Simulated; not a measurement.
`COB(S)O[SiH3]` + `[OH][Cd][OH]` → `[OH][Cd][O][SiH3]` + `COB(O)S`  (ligand exchange at the Si–O bond)

Program: an electronic-structure code. Geometries: PBE0-D4/def2-TZVP. ΔE: electronic, gas phase. CCSD(T)/CBS adds triple-zeta CCSD(T) − MP2 to the extrapolated MP2 energy (def2 sets, frozen cores). This one scheme is used for every species. Functionals use def2-TZVPP. B3LYP here is the variant with VWN-RPA as its local correlation; programs differ in this. Elements past krypton have def2 core potentials. For Cd outer-core shells are correlated without core-valence functions, which leaves a few kJ/mol of doubt a bond. Each species was taken in one conformer, which may not be the lowest.

`COB(S)O[SiH3]`:

Cartesian coordinates in Å:
```
C 1.480 1.710 -0.207
O 0.212 1.438 -0.771
B -0.495 0.328 -0.461
S -2.125 0.087 -1.256
O -0.024 -0.596 0.420
Si -0.510 -2.067 0.985
H 1.419 2.637 0.368
H 2.201 1.844 -1.016
H 1.814 0.902 0.446
H -2.054 1.207 -1.991
H -1.992 -2.163 0.978
H 0.070 -3.134 0.134
H 0.003 -2.192 2.370
```

`[OH][Cd][OH]`:

Cartesian coordinates in Å:
```
O 1.663 1.059 -0.089
Cd -0.067 0.155 0.055
O -1.865 -0.594 0.254
H 2.382 0.531 0.266
H -2.113 -1.151 -0.487
```

`[OH][Cd][O][SiH3]`:

Cartesian coordinates in Å:
```
O -0.727 -1.678 -2.937
Cd -0.278 -1.050 -1.144
O 0.288 -0.580 0.664
Si 0.514 0.815 1.464
H -1.563 -1.324 -3.251
H 1.577 1.656 0.837
H -0.728 1.645 1.502
H 0.918 0.516 2.865
```

`COB(O)S`:

Z-matrix (Å, degrees):
```
C
O 1 1.412
H 1 1.089 2 107.7
H 1 1.094 2 111.1 3 -119.3
H 1 1.094 2 111.1 3 119.3
B 2 1.358 1 122.2 3 -179.8
S 6 1.826 2 121.2 1 0.0
O 6 1.360 2 119.4 1 -180.0
H 7 1.341 6 94.3 2 180.0
H 8 0.962 6 111.4 2 0.0
```

```csv
level,ΔE (kcal/mol),difference from CCSD(T)/CBS
PBE0-D4,-5.0,-0.3
PBE0,-5.5,-0.8
B3LYP,-4.8,-0.1
MP2/def2-TZVPP,-5.9,-1.2
SCS-MP2/def2-TZVPP,-6.1,-1.4
CCSD/def2-TZVPP,-6.1,-1.4
HF/def2-QZVPP,-7.0,-2.3
MP2/def2-QZVPP,-5.1,-0.4
HF/CBS(def2),-6.9,-2.2
CCSD/CBS(def2),-4.9,-0.2
CCSD(T)/CBS,-4.7,0
```

Largest T1 diagnostic among the species: 0.017.

The D4 term adds +0.7 kcal/mol with B3LYP and +0.5 kcal/mol with PBE0; it sums over pairs of atoms, weighted by their polarisabilities, and B3LYP, whose exchange is more repulsive, gets the larger term. From PBE to PBE0 (25 % exact exchange), in def2-TZVPP and without D4, ΔE moves by −1.0 kcal/mol.

CCSD(T)/CBS has its own doubt, a few kJ/mol and more with outer-core shells, so smaller differences from it don't rank the levels.

Wall times of runs on species here (5 to 13 atoms): PBE0-D4/def2-TZVPP single point (4 runs), 0.5 to 4.3 s each on 2 to 4 threads, plus one NVIDIA H100 GPU for one of the runs; CCSD(T)/def2-TZVPP single point (4 runs), 9.5 s to 3.5 min each on 2 to 4 threads, plus one NVIDIA H100 GPU for 2 of the runs; CCSD(T)/def2-QZVPP single point, 25 s on one NVIDIA H100 GPU, with 2 threads; PBE0-D4/def2-TZVP relaxation (4 runs), 12 to 85 s each on 2 to 4 threads, plus one NVIDIA H100 GPU for 2 of the runs. They ran on various AMD EPYC and Arm Neoverse processors. The hosts and some GPUs were shared, so the times are rough. The program was a development build.
